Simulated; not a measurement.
Ideal-gas functions of `C[As]1CS1` at 500 K and 1 bar, from a frequency run at PBE0-D4/def2-TZVP.

Molar mass 136.05 g/mol, point group C1 (symmetry number 1), electronic degeneracy 1, moments of inertia 78.328, 176.839, 191.596 u Å². Harmonic wavenumbers (cm⁻¹, unscaled): 130, 199, 242, 405, 533, 585, 785, 791, 827, 878, 967, 1003, 1269, 1429, 1442, 1457, 3054, 3124, 3147, 3170, 3219.

Use S(trans) = R[1.5 ln M + 2.5 ln T − 1.1517]; rotational temperatures θ = 24.2544 K / I; S(rot) = R[ln(√π/σ · √(T³/θAθBθC)) + 1.5]; for each mode x = 1.438777 ν̃/T, S = R[x/(eˣ − 1) − ln(1 − e⁻ˣ)] and H = RT x/(eˣ − 1); 1 cm⁻¹ = 0.0119627 kJ/mol; R = 8.31446 J/(mol·K).

**Question.** By hand: the entropy, in J/(mol·K).

**Answer.** Translation 180.9. Rotation: θ = 0.3097, 0.1372, 0.1266 K, giving 116.5. Vibration, mode by mode: 16.54, 13.06, 11.49, 7.50, 5.53, 4.90, 3.11, 3.07, 2.83, 2.52, 2.06, 1.90, 1.03, 0.71, 0.69, 0.66, 0.01, 0.01, 0.01, 0.01, 0.01, in all 77.6. Electronic 0.0. Sum 375.0 J/(mol·K).

**Question.** By hand: H − E and G − E in kJ/mol, counted from the electronic energy.

**Answer.** Zero-point energy ½ × 28656 × 0.0119627 = 171.4; thermal vibration 21.8; translation, rotation and pV give 4 RT = 16.6. H − E = 209.8 kJ/mol, and G − E = 209.8 − 500 × 375.0/1000 = 22.3 kJ/mol.

Vibration gives 21 % of the entropy, 16.5 J/(mol·K) of it from the mode under 150 cm⁻¹: soft modes count most, and the harmonic formula is weakest for them. The sum counts one conformer and one mirror image; others add a mixing term.

Wall times of runs on this molecule (9 atoms): PBE0-D4/def2-TZVP relaxation, 27 s; PBE0-D4/def2-TZVP vibrational analysis, 1.8 min. They ran on 4 threads (processor not recorded). The program was a development build.
